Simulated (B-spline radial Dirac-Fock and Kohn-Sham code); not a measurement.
Atomic curium: differential elastic cross section for electrons at 97.5 eV

Model: relativistic (Dirac) partial waves in the static field of the Dirac-Fock atom with Furness-McCarthy exchange, without polarisation or absorption potentials. Program: an atomic code on a B-spline grid. Below a few hundred eV the neglected polarisation potential matters, most of all at small angles.

Input file task.json (cfg lists n, l and occupation; rrms is the nuclear radius in fm):

```json
{"items": [{
  "Z": 96,
  "q": 0,
  "cfg": [[1, 0, 2], [2, 0, 2], [2, 1, 6], [3, 0, 2], [3, 1, 6], [3, 2, 10], [4, 0, 2], [4, 1, 6], [4, 2, 10], [4, 3, 14], [5, 0, 2], [5, 1, 6], [5, 2, 10], [5, 3, 7], [6, 0, 2], [6, 1, 6], [6, 2, 1], [7, 0, 2]],
  "A": 247,
  "rrms": 5.8153,
  "do": "elastic",
  "energies": [[97.5, 0]],
  "theta": [0, 10, 20, 30, 40, 50, 60, 70, 80, 90, 100, 110, 120, 130, 140, 150, 160, 170, 180]
}]}
```

Run with: `python xray2_run.py task.json out`

```csv
θ (°),dσ/dΩ (a₀²/sr),Sherman function
0,181,0.000
10,88.7,0.008
20,14.0,0.017
30,0.549,-0.313
40,1.35,-0.061
50,1.91,0.075
60,0.717,0.280
70,0.103,0.643
80,0.662,-0.183
90,1.00,-0.229
100,0.639,-0.332
110,0.658,-0.141
120,1.43,0.038
130,1.62,0.085
140,0.578,0.176
150,0.149,-0.163
160,2.56,-0.051
170,6.77,-0.018
180,8.91,0.000
```

The total elastic cross section is 37.8 a₀², the first transport cross section 15.1 a₀² and the second, weighted with (3/2) sin²θ, 12.5 a₀². The mean deflection is ⟨1 − cos θ⟩ = 0.399, and 20 % of the collisions scatter beyond 90°.

On this grid of angles the cross section has minima near 30°, 70°, 100°, 150°, from interference among the few low partial waves with large phase shifts.

Phase shifts modulo π (rad) for κ = −1 to −5: 0.060, 0.560, 0.811, 0.368, -1.542.

Values without a named source are computed, but for edge energies of neutral atoms, which are taken from tables.
